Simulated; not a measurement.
[Co(NCO)Cl5]3- (CoCNCl₅O³⁻), relaxed as a singlet with RKS PBE-D4/def2-SVP, starting from the GFN2-xTB (ALPB water) geometry. Force threshold 0.03 eV/Å.

A multiply charged anion in the gas phase is held together partly by the finite basis. Removing one electron lowers the energy by 2.80 eV at PBE0-D4/def2-TZVPD, so it isn't bound. The restricted singlet is unstable towards broken spin symmetry at other levels; at PBE-D4/def2-SVP this wasn't settled. The highest occupied level of the charge -3 singlet lies above zero (up to 7.63 eV). By energy differences it is unbound by 2.80 eV (vertical, against the charge -2 doublet, at PBE0-D4/def2-TZVPD) and held by the finite basis. At PBE0-D4/def2-TZVPD a quintet of charge -3 lies 0.36 eV below the restricted singlet, each at its own geometry.

Start:

| atom | x (Å) | y (Å) | z (Å) |
| --- | --- | --- | --- |
| Co1 | 0.0934 | 0.6157 | -0.4432 |
| N2 | -0.1449 | -0.8611 | 0.6255 |
| C3 | -0.2781 | -1.8044 | 1.2996 |
| O4 | -0.4171 | -2.7599 | 1.9842 |
| Cl5 | 0.3862 | 2.4426 | -1.7636 |
| Cl6 | 1.2378 | -0.6763 | -1.9233 |
| Cl7 | -1.0567 | 1.8599 | 1.0717 |
| Cl8 | 2.0300 | 1.0651 | 0.6601 |
| Cl9 | -1.8505 | 0.1183 | -1.5110 |

(1) Estimate the energy that the relaxation releases and the steps that it takes.

(2) Does the start keep its bonding and symmetry?

(3) Predict the relaxed structure.

Results:

(1) 40.7 kJ/mol, in 5 steps; 26 s on 6 threads of Intel Xeon on a shared host. No frequencies were taken in this run, so the end may be a saddle point.

(2) By distances, no bond broke or formed. The bond that changes most is Co1–Cl7, from 2.27 to 2.38 Å (atoms count from 1). Point group C4v at the start, C4v at the end, both within 0.05 Å.

(3) 
Cartesian coordinates in Å:
```
Co 0.0980 0.6330 -0.4561
N -0.1437 -0.9037 0.6529
C -0.2895 -1.8627 1.3428
O -0.4429 -2.8627 2.0629
Cl 0.3977 2.5337 -1.8283
Cl 1.2944 -0.7051 -2.0111
Cl -1.1042 1.9363 1.1240
Cl 2.1226 1.1132 0.6885
Cl -1.9324 0.1181 -1.5756
```
Bond lengths: 5 × Cl–Co 2.36 to 2.38 Å; 1 × Co–N 1.91 Å; 1 × C–N 1.19 Å; 1 × C–O 1.24 Å.
